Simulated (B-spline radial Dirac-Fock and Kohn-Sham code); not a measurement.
## Ionisation cross sections of Rn by electron impact

System: the free radon atom, configuration [Xe] 4f14 5d10 6s2 6p6.

Model: the relativistic binary-encounter-Bethe (RBEB) model with Dirac-Fock orbital kinetic energies; direct ionisation only. Program: an atomic code on a B-spline grid. For shells bound by less than 100 eV the term U + B of the denominator is divided by n when n is 3 or more, and by 2 for n = 1, 2 in singly charged ions. Excitation-autoionisation and multiple ionisation are left out; it is a semi-empirical estimate, least reliable for totals near the maximum.

Orbital inputs (open shells are filled statistically over j, and the NIST value is set on the highest orbital of the configuration average):

| subshell | N | B (eV) | source of B | U (eV) |
| --- | --- | --- | --- | --- |
| 1s | 2 | 98404.0 | tabulated edge | 142351.6 |
| 2s | 2 | 18049.0 | tabulated edge | 34728.8 |
| 2p1/2 | 2 | 17337.0 | tabulated edge | 34536.9 |
| 2p3/2 | 4 | 14619.0 | tabulated edge | 23629.3 |
| 3s | 2 | 4482.0 | tabulated edge | 11106.9 |
| 3p1/2 | 2 | 4159.0 | tabulated edge | 10925.1 |
| 3p3/2 | 4 | 3538.0 | tabulated edge | 8212.4 |
| 3d3/2 | 4 | 3022.0 | tabulated edge | 8006.4 |
| 3d5/2 | 6 | 2892.0 | tabulated edge | 7465.2 |
| 4s | 2 | 1097.0 | tabulated edge | 3695.9 |
| 4p1/2 | 2 | 929.0 | tabulated edge | 3543.1 |
| 4p3/2 | 4 | 768.0 | tabulated edge | 2756.2 |
| 4d3/2 | 4 | 567.0 | tabulated edge | 2510.4 |
| 4d5/2 | 6 | 541.0 | tabulated edge | 2350.1 |
| 4f5/2 | 6 | 238.0 | tabulated edge | 1961.9 |
| 4f7/2 | 8 | 238.0 | tabulated edge | 1908.2 |
| 5s | 2 | 214.0 | tabulated edge | 1000.1 |
| 5p1/2 | 2 | 174.4 | Dirac-Fock −ε | 893.3 |
| 5p3/2 | 4 | 140.8 | Dirac-Fock −ε | 691.7 |
| 5d3/2 | 4 | 59.59 | Dirac-Fock −ε | 499.5 |
| 5d5/2 | 6 | 54.88 | Dirac-Fock −ε | 461.6 |
| 6s | 2 | 29.16 | Dirac-Fock −ε | 177.2 |
| 6p1/2 | 2 | 15.00 | NIST ionisation energy + computed splitting | 127.9 |
| 6p3/2 | 4 | 10.75 | NIST ionisation energy | 86.93 |

| T (eV) | total (b) | K shell (b) | L shell (b) | M shell (b) | N shell (b) | O shell (b) | P shell (b) |
| --- | --- | --- | --- | --- | --- | --- | --- |
| 15 | 1.75e+08 | – | – | – | – | – | 1.75e+08 |
| 20 | 3.49e+08 | – | – | – | – | – | 3.49e+08 |
| 30 | 5.15e+08 | – | – | – | – | – | 5.15e+08 |
| 40 | 5.76e+08 | – | – | – | – | – | 5.76e+08 |
| 50 | 5.91e+08 | – | – | – | – | – | 5.91e+08 |
| 70 | 5.79e+08 | – | – | – | – | 8.75e+06 | 5.70e+08 |
| 100 | 5.35e+08 | – | – | – | – | 2.35e+07 | 5.11e+08 |
| 150 | 4.59e+08 | – | – | – | – | 3.48e+07 | 4.25e+08 |
| 200 | 4.00e+08 | – | – | – | – | 3.87e+07 | 3.61e+08 |
| 300 | 3.19e+08 | – | – | – | 229000 | 3.95e+07 | 2.79e+08 |
| 500 | 2.30e+08 | – | – | – | 823000 | 3.51e+07 | 1.94e+08 |
| 1000 | 1.41e+08 | – | – | – | 1.56e+06 | 2.56e+07 | 1.14e+08 |
| 2000 | 8.32e+07 | – | – | – | 1.89e+06 | 1.67e+07 | 6.46e+07 |
| 3000 | 6.05e+07 | – | – | 194 | 1.84e+06 | 1.26e+07 | 4.60e+07 |
| 5000 | 4.01e+07 | – | – | 6810 | 1.62e+06 | 8.64e+06 | 2.98e+07 |
| 10000 | 2.27e+07 | – | – | 15000 | 1.18e+06 | 5.03e+06 | 1.65e+07 |
| 15000 | 1.63e+07 | – | 4.22 | 16800 | 929000 | 3.64e+06 | 1.17e+07 |
| 20000 | 1.28e+07 | – | 76.3 | 16900 | 773000 | 2.89e+06 | 9.16e+06 |
| 30000 | 9.25e+06 | – | 211 | 15700 | 590000 | 2.10e+06 | 6.54e+06 |
| 50000 | 6.19e+06 | – | 325 | 13300 | 416000 | 1.41e+06 | 4.35e+06 |
| 100000 | 3.75e+06 | 0.0209 | 372 | 9880 | 264000 | 861000 | 2.61e+06 |
| 200000 | 2.47e+06 | 1.70 | 355 | 7400 | 180000 | 572000 | 1.71e+06 |
| 300000 | 2.05e+06 | 2.74 | 342 | 6480 | 152000 | 476000 | 1.42e+06 |
| 1e+06 | 1.57e+06 | 5.71 | 350 | 5590 | 120000 | 368000 | 1.08e+06 |

On this grid the total peaks at 50 eV with 5.91 × 10⁻¹⁶ cm², about 4.7 times the lowest threshold.
